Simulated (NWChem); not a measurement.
```csv
,SMILES,formula,geometry optimised at
A,CO[Te]F,CH3FOTe,PBE0/def2-SVP
B,[F][Sn]([CH3])([Cl])[Cl],CH3Cl2FSn,PBE0/def2-SVP
C,C[S][Mg][Br],CH3BrMgS,PBE0/def2-SVP
D,[NH3]->[AuH],AuNH4,PBE0/def2-SVP
```

Task: Rank by dipole moment, lowest first, as NWChem gives it at M06-2X/def2-SVP; def2 core potentials past Kr. Flexible species stand in one conformer each, which need not be the lowest.

Result: C (1.80 D), A (2.61 D), B (3.92 D), D (6.26 D)
